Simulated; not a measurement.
Consider the substitution at a C–Si bond: `C[SiH](F)[SiH2]N` + `O[CH2][GaH2]` → `CO[CH2][GaH2]` + `N[SiH2][SiH2]F`.

Gas-phase electronic energies from the program, PBE0-D4/def2-TZVP geometries. CCSD(T)/CBS is the MP2 limit (def2-TZVPP, def2-QZVPP) plus CCSD(T) − MP2 in def2-TZVPP, frozen cores. DFT in def2-TZVPP. B3LYP here is the variant with VWN-RPA as its local correlation; programs differ in this. For Ga outer-core shells are correlated without core-valence functions, which leaves a few kJ/mol of doubt a bond. Scalar relativity is left out up to krypton. One conformer a species, not always the lowest.

`C[SiH](F)[SiH2]N`:

```xyz
13

C     0.823   -1.603    0.787
Si   -0.775   -0.642    0.775
F    -1.236   -0.395    2.300
Si   -0.544    1.432   -0.304
N     0.339    1.139   -1.762
H     1.626   -1.041    1.271
H     1.129   -1.828   -0.239
H     0.701   -2.551    1.316
H    -1.840   -1.464    0.135
H    -1.863    1.990   -0.705
H     0.075    2.418    0.638
H     0.308    1.824   -2.500
H     1.255    0.722   -1.711
```

`O[CH2][GaH2]`:

Cartesian coordinates in Å:
```
O -0.639 1.201 0.534
C -0.583 -0.215 0.337
Ga 1.102 -0.353 -0.721
H -1.425 1.422 1.040
H -1.460 -0.577 -0.213
H -0.530 -0.751 1.292
H 1.055 -0.230 -2.287
H 2.481 -0.496 0.019
```

`CO[CH2][GaH2]`:

Cartesian coordinates in Å:
```
C -0.810 -1.595 0.319
O -0.384 -0.276 0.529
C 0.381 0.241 -0.549
Ga 0.759 2.068 0.150
H -1.385 -1.905 1.193
H -1.446 -1.669 -0.574
H 0.046 -2.272 0.193
H -0.205 0.232 -1.479
H 1.281 -0.368 -0.713
H 1.992 2.295 1.097
H -0.228 3.249 -0.166
```

`N[SiH2][SiH2]F`:

```xyz
10

N    -1.300    0.510    1.104
Si    0.372    0.232    0.796
Si    0.559   -0.667   -1.362
F    -0.216    0.301   -2.393
H    -1.854    0.991    0.413
H    -1.609    0.743    2.034
H     1.265    1.427    0.903
H     0.873   -0.762    1.785
H     1.975   -0.761   -1.810
H    -0.066   -2.012   -1.470
```

**Question.** Is it downhill or uphill in electronic energy at CCSD(T)/CBS, and by how much? (An estimate is asked.)

**Answer.** Computed: Uphill: ΔE = +84.4 kJ/mol.

**Question.** What do these levels give: BLYP-D4, r2SCAN-D4, r2SCAN0-D4, ωB97M-V, B3LYP, CAM-B3LYP, CCSD/def2-SVP, CCSD(T)/def2-SVP, HF/def2-TZVPP, MP2/def2-TZVPP, SCS-MP2/def2-TZVPP, HF/CBS(def2)? (An estimate is asked.)

**Answer.** The calculation gave: BLYP-D4 75.6, r2SCAN-D4 83.8, r2SCAN0-D4 85.2, ωB97M-V 83.9, B3LYP 75.8, CAM-B3LYP 75.7, CCSD/def2-SVP 63.1, CCSD(T)/def2-SVP 62.3, HF/def2-TZVPP 69.6, MP2/def2-TZVPP 85.2, SCS-MP2/def2-TZVPP 78.5, HF/CBS(def2) 69.5 kJ/mol.

Largest T1 diagnostic among the species: 0.012.

In def2-TZVPP, CCSD(T) changes the Hartree–Fock value by +10.7 kJ/mol (the triples alone add +0.4 kJ/mol) and MP2 changes it by +15.6 kJ/mol. At CCSD(T), def2-SVP lies −22.0 kJ/mol from the extrapolated value and def2-TZVPP −4.0 kJ/mol.

Wall-clock times of runs on species here (8 to 13 atoms): BLYP-D4/def2-TZVPP single point (4 runs), 1.2 to 3.1 s each; r2SCAN-D4/def2-TZVPP single point (4 runs), 2.7 to 7 s each; CCSD(T)/def2-SVP single point (4 runs), 2.4 to 7 s each; wB97M-V/def2-TZVPP single point (4 runs), 6 to 16 s each; PBE0-D4/def2-TZVP relaxation (4 runs), 20 to 70 s each; CCSD(T)/def2-TZVPP single point (4 runs), 33 s to 4.4 min each. They ran on 2 to 4 threads of Arm Neoverse V1 or Intel Xeon Platinum 8488C (where recorded). Some hosts were shared, and the program was a development build.
